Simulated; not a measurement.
Results of a calculation; reference values are marked as such.
All-electron atom: Sb16+ in [Ar] 3d10 4s2 4p4.5 4d0.5 (fractional occupations, a model configuration).

Code: a radial shooting solver on a logarithmic mesh with Libxc functionals. Model: scalar-relativistic Kohn-Sham, SCAN, spin-unpolarised, spherical densities, finite nucleus; meta-GGA in the generalised Kohn-Sham scheme; Fermi nuclear charge, rms radius 4.6802 fm.

Energy parts (Ry):
| part | energy |
|---|---|
| total | -12769.89855 |
| kinetic | 13366.12228 |
| electron-nucleus | -29843.81689 |
| Hartree | 4021.68573 |
| exchange-correlation | -313.88967 |

Orbitals (lengths in bohr, moments of r in powers of bohr):
| orbital | occ. | eigenvalue (Ry) | <r^4> | <1/r> |
|---|---|---|---|---|
| 1s | 2 | -2261.088 | 3.130e-06 | 54.32 |
| 2s | 2 | -370.3969 | 0.0005377 | 12.44 |
| 2p | 6 | -335.3310 | 0.0003880 | 11.92 |
| 3s | 2 | -95.70066 | 0.02282 | 4.468 |
| 3p | 6 | -84.15607 | 0.02391 | 4.251 |
| 3d | 10 | -66.74974 | 0.02084 | 4.019 |
| 4s | 2 | -36.37527 | 0.4875 | 1.935 |
| 4p | 4.5 | -32.40573 | 0.5826 | 1.826 |
| 4d | 0.5 | -26.42254 | 0.7564 | 1.667 |

The highest occupied level is 4d at -359.50 eV. Summed over all electrons, <r^2> = 6.591 bohr^2, which gives a Langevin (diamagnetic) susceptibility term of -5.22 x 10^-6 cm^3/mol.

Run time: the calculation behind this took 0.13 s of wall time on one thread (processor not recorded).
